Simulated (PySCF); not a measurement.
cis-RuCl2(CO)4, C₄Cl₂O₄Ru (singlet state).
Cartesian coordinates in Å at the PBE0-D3(BJ)/def2-SVP level; atoms count from 1:
```
atom  x, y, z in Å
Ru1    0.115   -0.009    0.107
Cl2    0.115   -0.012    2.508
C3     0.217   -0.007   -1.795
O4     0.301   -0.005   -2.928
Cl5    2.516   -0.035    0.052
C6    -1.784    0.010    0.248
O7    -2.915    0.023    0.354
C8     0.318    1.936    0.292
O9     0.494    3.039    0.457
C10    0.282   -1.960    0.287
O11    0.438   -3.066    0.449
```

Computed at PBE0/pcSseg-1 (def2-TZVP on Ru) (PySCF, non-relativistic but for the core potentials past Kr), with Q(35Cl) = −0.0817 b, Q(17O) = −0.0256 b: Cl2, 35Cl (I = 3/2): χzz = -53.73 MHz, η = 0.031; O4, 17O (I = 5/2): χzz = 1.660 MHz, η = 0.160; O9, 17O (I = 5/2): χzz = 2.378 MHz, η = 0.063.

(1) Where would the pure quadrupole (NQR) lines of 35Cl at Cl2 fall for the rigid, isolated species?

(2) Where would the pure quadrupole (NQR) lines of 17O at O4 fall for the rigid, isolated species?

(3) Where would the pure quadrupole (NQR) lines of 17O at O9 fall for the rigid, isolated species?

Results:

(1) From ν = (|χ|/2)√(1 + η²/3): ν = 26.87 MHz (chlorine bonded to Ru). For 37Cl the ratio of quadrupole moments, 0.7881, gives 21.18 MHz.

(2) From the eigenvalues of H = χ/[4I(2I − 1)] × [3Iz² − I(I + 1) + η(Ix² − Iy²)], steps between neighbouring levels, labelled as for η = 0: ±1/2↔±3/2 0.256 MHz, ±3/2↔±5/2 0.495 MHz (oxygen bonded to C).

(3) From the eigenvalues of H = χ/[4I(2I − 1)] × [3Iz² − I(I + 1) + η(Ix² − Iy²)], steps between neighbouring levels, labelled as for η = 0: ±1/2↔±3/2 0.358 MHz, ±3/2↔±5/2 0.713 MHz (oxygen bonded to C).

In a crystal, neighbours and librations shift these lines. Atoms past krypton carry effective core potentials; spin–orbit coupling is left out. These gradients aren't converged with respect to the basis.

Cost: the PBE0/pcSseg-1 Ru:def2-TZVP NMR shielding run behind this (11 atoms in its input) took 2.5 min of wall time on one thread of Intel Xeon at 2.5 GHz, with a peak memory of 1.3 GiB. The host was shared with other jobs, which can slow a run.
